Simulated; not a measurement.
Results of a calculation; reference values are marked as such.
Valence configurations of Bh3+ (all share [Rn]). Code: a radial shooting solver on a logarithmic mesh with Libxc functionals. Model: Dirac Kohn-Sham, PBE, spin-unpolarised, spherical densities, finite nucleus; open shells fill j = l - 1/2 first; Fermi nuclear charge, rms radius 5.97 fm (estimated from 0.836 A^(1/3) + 0.57 fm). Energies are relative to 5f14 6d4; eigenvalues in eV.

| valence | E (eV) | e(5f5/2) | e(5f7/2) | e(6d3/2) | e(6d5/2) | e(7p1/2) |
|---|---|---|---|---|---|---|
| 5f14 6d4 | 0.000 | -65.586 | -61.498 | -31.496 | - | - |
| 5f14 6d3 7s1 | 1.059 | -68.064 | -63.970 | -33.125 | - | - |
| 5f14 6d2.5 7s1.5 | 1.798 | -69.333 | -65.234 | -33.953 | - | - |
| 5f13.5 6d4 7p0.5 | 19.836 | -70.285 | -66.131 | -33.518 | - | -24.622 |
| 5f13 6d4 7s1 | 33.999 | -74.028 | -69.807 | -34.756 | - | - |
| 5f13 6d5 | 34.384 | -71.910 | -67.694 | -33.318 | -31.012 | - |
| 5f13 6d4 7p1 | 41.521 | -75.040 | -70.819 | -35.557 | - | -25.575 |
| 5f13 6d3 7s1 7p1 | 44.250 | -77.657 | -73.428 | -37.255 | - | -26.451 |
| 5f12.5 6d5.5 | 53.305 | -75.083 | -70.804 | -34.207 | -31.799 | - |
| 5f12 6d4 7p2 | 90.574 | -84.694 | -80.337 | -39.667 | - | -27.432 |

NIST lists [Rn] 5f14 6d4 as the ground configuration; this level of theory agrees among the configurations tried. The energies are those of spherical spin-averaged densities, not of single terms.

Time and hardware: 10 timed runs behind this took 0.16 to 0.18 s of wall time each (median 0.16 s), on one thread (processor not recorded).
